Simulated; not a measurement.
Species: CH4NS, SMILES `C[N+]S` (charge 1, multiplicity 3).

Q: Give a relaxed geometry from B3LYP-D3(BJ)/def2-TZVP.

A: One answer among several that fit: the end point of this relaxation (other conformers can exist; outside a Z-matrix the atoms follow the SMILES, hydrogens last).
Z-matrix (Å, degrees):
```
N
C 1 1.4165
H 2 1.0903 1 108.96
H 2 1.0973 3 111.49 1 121.83
H 2 1.1020 3 109.32 4 119.78
S 1 1.5948 2 140.82 3 -178.97
H 6 1.3661 1 96.94 2 -105.97
```
